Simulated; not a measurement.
Ionisation ladder of americium, from Am22+ to Am43+. Each ion is in the ground configuration listed by NIST, and IE = E(next ion) - E(this ion). All-electron calculation, Dirac Kohn-Sham, PBE, spin-unpolarised, spherical densities, point nucleus; open shells are shared between the two j in proportion to 2j + 1. Program: a radial shooting solver on a logarithmic mesh with Libxc functionals.

species,configuration,E (hartree),"IE, Delta-SCF (eV)",-e(HOMO) (eV),HOMO,<r> HOMO (bohr),"IE, NIST (eV)",kind,error (eV)
Am22+,[Xe] 4f14 5d5,-30348.3497,578.24,557.60,5d5/2,0.743,571,theory,+7.2
Am23+,[Xe] 4f14 5d4,-30327.0999,609.13,588.17,5d5/2,0.736,616,theory,-6.9
Am24+,[Xe] 4f14 5d3,-30304.7147,640.40,619.12,5d5/2,0.729,646,theory,-5.6
Am25+,[Xe] 4f14 5d2,-30281.1806,672.01,650.43,5d5/2,0.723,680,theory,-8.0
Am26+,[Xe] 4f14 5d1,-30256.4845,703.97,682.08,5d5/2,0.716,711,theory,-7.0
Am27+,[Xe] 4f14,-30230.6141,885.30,839.85,5p3/2,0.663,870,theory,+15.3
Am28+,[Kr] 4d10 4f14 5s2 5p5,-30198.0798,920.73,874.64,5p3/2,0.659,900,theory,+20.7
Am29+,[Kr] 4d10 4f14 5s2 5p4,-30164.2436,956.41,909.69,5p3/2,0.654,940,theory,+16.4
Am30+,[Kr] 4d10 4f14 5s2 5p3,-30129.0962,992.33,944.97,5p3/2,0.649,980,theory,+12.3
Am31+,[Kr] 4d10 4f14 5s2 5p2,-30092.6287,1028.5,980.50,5p3/2,0.645,1090,theory,-61.5
Am32+,[Kr] 4d10 4f14 5s2 5p1,-30054.8323,1064.9,1016.3,5p3/2,0.641,1130,theory,-65.1
Am33+,[Kr] 4d10 4f14 5s2,-30015.6973,1238.8,1219.0,5s1/2,0.575,1240,theory,-1.2
Am34+,[Kr] 4d10 4f14 5s1,-29970.1713,1278.7,1258.7,5s1/2,0.572,1280,theory,-1.3
Am35+,[Kr] 4d10 4f14,-29923.1806,1515.3,1475.2,4f7/2,0.321,1410,theory,+105.3
Am36+,[Kr] 4d10 4f13,-29867.4941,1583.5,1542.7,4f7/2,0.318,1490,theory,+93.5
Am37+,[Kr] 4d10 4f12,-29809.3013,1652.8,1611.3,4f7/2,0.314,1570,theory,+82.8
Am38+,[Kr] 4d10 4f11,-29748.5624,1723.1,1681.0,4f7/2,0.311,1650,theory,+73.1
Am39+,[Kr] 4d10 4f10,-29685.2378,1794.6,1751.7,4f7/2,0.308,1730,theory,+64.6
Am40+,[Kr] 4d10 4f9,-29619.2885,1867.1,1823.5,4f7/2,0.305,1820,theory,+47.1
Am41+,[Kr] 4d10 4f8,-29550.6755,1940.6,1896.4,4f7/2,0.302,1900,theory,+40.6
Am42+,[Kr] 4d10 4f7,-29479.3605,2015.1,1970.2,4f7/2,0.300,1980,theory,+35.1
Am43+,[Kr] 4d10 4f6,-29405.3053,2090.7,2045.1,4f7/2,0.297,2070,theory,+20.7

Reference values: NIST Atomic Spectra Database (exp. = measured, semi-emp. = semi-empirical, theory = theoretical value adopted there). The ionisation energy per charge of the ion left behind rises most, in proportion, at Am27+ ([Xe] 4f14), from 26.073 to 31.618 eV. Spin polarisation and multiplet splitting are left out, so open shells lie too high by an amount that depends on their filling. Sharing an open shell by 2j + 1 raises it above the true ground level by a part of the spin-orbit splitting, which enters the differences from NIST.

Beside tabulated values, note that spin-unpolarised runs miss the spin-polarisation part of the exchange energy of open shells.

Timing: 23 timed runs behind this took 0.13 to 0.19 s of wall time each (median 0.15 s), on one thread (processor not recorded).
